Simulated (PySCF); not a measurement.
These 4 structures share the formula C7H17N. Method used: PySCF, PBE0-D3(BJ)/def2-SVP geometry optimisation, gas phase. Energies are electronic, without zero-point or thermal terms, for one conformer each. No frequencies were run at this level. Point groups hold within 0.08 Å.

Question: Rank from lowest to highest electronic energy at this level (kcal/mol).
A. `[CH3:1][CH:2]([CH3:3])[CH2:4][CH2:5][N:6]([CH3:7])[CH3:8]` with C1–C2–C4–C5 -59°, C2–C4–C5–N6 -51°, C4–C5–N6–C7 166°
B. `[CH3:1][N:2]([CH3:3])[CH2:4][C:5]([CH3:6])([CH3:7])[CH3:8]` with C1–N2–C4–C5 -114°
C. `[CH3:1][CH:2]([CH3:3])[CH:4]([NH2:5])[CH:6]([CH3:7])[CH3:8]` with C1–C2–C4–N5 65°, C2–C4–N5–H 59° and -60°, C2–C4–C6–C7 -48°
D. `[CH3:1][CH2:2][C:3]([CH3:4])([CH3:5])[N:6]([CH3:7])[CH3:8]` with C1–C2–C3–C4 -177°, C2–C3–N6–C7 -60° (dimethyl-1,1-dimethylpropylamine)

Answer: C (0.0), A (10.4), B (10.7), D (12.2).

As drawn, the lowest has an N–H bond, which the highest lacks. Neighbours under 2.5 kcal/mol apart (CC(C)CCN(C)C and CN(C)CC(C)(C)C; CN(C)CC(C)(C)C and CCC(C)(C)N(C)C) can change places with a better method, another conformer or zero-point energy.

```csv
SMILES,E (Eh),E rel (kcal/mol),dipole (D),point group,"A, B, C (MHz)"
CC(C)C(N)C(C)C,-331.11765,0.0,1.27,C1,"2791, 1369, 1145"
CC(C)CCN(C)C,-331.10107,10.4,0.52,C1,"3387, 1093, 985.8"
CN(C)CC(C)(C)C,-331.10054,10.7,0.51,Cs,"3026, 1314, 1176"
CCC(C)(C)N(C)C,-331.09818,12.2,0.46,C1,"2282, 1715, 1490"
```

Question: As an exercise, what shares would exp(−E/RT) give at 1000 K from these electronic energies alone (no entropy, no degeneracies)?

Answer: RT = 1.987 kcal/mol: CC(C)C(N)C(C)C 98.8 %, CC(C)CCN(C)C 0.5 %, CN(C)CC(C)(C)C 0.4 %, CCC(C)(C)N(C)C 0.2 %.

Run times: 4 timed runs behind this (PBE0-D3(BJ)/def2-SVP geometry optimisation; inputs of 25 atoms) took 77 s to 2.7 min of wall time each, on one thread of Arm Neoverse V2 or Intel Xeon Platinum 8488C (where recorded). Some hosts were shared with other jobs, which can slow a run.
